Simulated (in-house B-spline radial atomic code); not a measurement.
Successive ionisation energies of meitnerium; each step leads to the configuration of the next row (after the last: [Kr] 4d7). NIST's values go from ground level to ground level; the uncertainty of those that are theory runs from under 0.1 % in few-electron ions to several per cent in heavy many-electron ones. Computed with a radial B-spline atomic code at the basis-set limit: non-relativistic Hartree-Fock, average of the configuration, point nuclei.

For ions that NIST doesn't list, the configuration is carried over from the isoelectronic series.

This level leaves out relativity, spin-orbit splitting included, which matters for heavy ions.

| ion | configuration | ionisation energy (eV) | tabulated value (eV) | tabulated kind | computed minus tabulated (eV) | highest orbital | largest mean radius (bohr) |
| --- | --- | --- | --- | --- | --- | --- | --- |
| Mt60+ | [Kr] 4d10 4f3 | 3812.5 | - | - | - | 4f | 0.27515 |
| Mt61+ | [Kr] 4d10 4f2 | 3911.4 | - | - | - | 4f | 0.27409 |
| Mt62+ | [Kr] 4d10 4f1 | 4011.3 | - | - | - | 4f | 0.27304 |
| Mt63+ | [Kr] 4d10 | ? | ? | tabulated theory | ? | ? | ? |
| Mt64+ | [Kr] 4d9 | ? | ? | tabulated theory | ? | ? | ? |
| Mt65+ | [Kr] 4d8 | 4656.2 | 4640 | tabulated theory | 16 | 4d | 0.27029 |

(1) Fill in the row of Mt63+.

(2) Fill in the row of Mt64+.

Answers

(1) ionisation energy (eV): 4475.6; tabulated value (eV): 4464; computed minus tabulated (eV): 12; highest orbital: 4d; largest mean radius (bohr): 0.27199.

(2) ionisation energy (eV): 4565.6; tabulated value (eV): 4551; computed minus tabulated (eV): 15; highest orbital: 4d; largest mean radius (bohr): 0.27114.

Timing: 7 timed runs behind this needed 0.05 to 0.08 s of wall time each (median 0.07 s), on one thread (processor not recorded).
